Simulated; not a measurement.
Results of a calculation; reference values are marked as such.
Rn+, 85 electrons, occupied as [Hg] 6p5 (the NIST ground configuration). Code: a radial shooting solver on a logarithmic mesh with Libxc functionals. Model: scalar-relativistic Kohn-Sham, PBEsol, spin-polarised, spherical densities, finite nucleus; open shells are filled with parallel spins first (spin-orbit coupling, left out, can overturn this in heavy ions); Fermi nuclear charge, rms radius 5.6915 fm; hard spherical wall at 3 bohr.

Unscreened Slater integrals over Kohn-Sham orbitals (eV). They are taken over the spin-up orbitals. Empty in this configuration: 5f.

| integral | value |
|---|---|
| F0(6p,6p) | 13.630 |
| F2(6p,6p) | 7.9456 |
| F0(6p,6s) | 14.094 |
| G1(6p,6s) | 9.5646 |
| F0(6p,5d) | 15.768 |
| F2(6p,5d) | 6.1451 |
| G1(6p,5d) | 2.3436 |
| G3(6p,5d) | 2.1793 |
| F0(6p,5f) | 14.212 |
| F2(6p,5f) | 7.7139 |
| G2(6p,5f) | 6.1491 |
| G4(6p,5f) | 4.6541 |
| F0(6s,6s) | 14.691 |
| F0(6s,5d) | 16.801 |
| G2(6s,5d) | 3.5688 |
| F0(6s,5f) | 14.865 |
| G3(6s,5f) | 6.1317 |
| F0(5d,5d) | 22.495 |
| F2(5d,5d) | 11.851 |
| F4(5d,5d) | 7.9767 |
| F0(5d,5f) | 17.397 |
| F2(5d,5f) | 8.0044 |
| F4(5d,5f) | 4.9767 |
| G1(5d,5f) | 8.9477 |
| G3(5d,5f) | 5.4703 |
| G5(5d,5f) | 3.8688 |
| F0(5f,5f) | 15.126 |
| F2(5f,5f) | 8.3267 |
| F4(5f,5f) | 5.6170 |
| F6(5f,5f) | 4.1816 |

Derived for the open shells (J is the average intra-shell exchange parameter used in DFT+U). 6p: J = F2/5 = 1.589 eV.

Run time: the calculation behind this took 0.22 s (wall time) on one thread (processor not recorded).
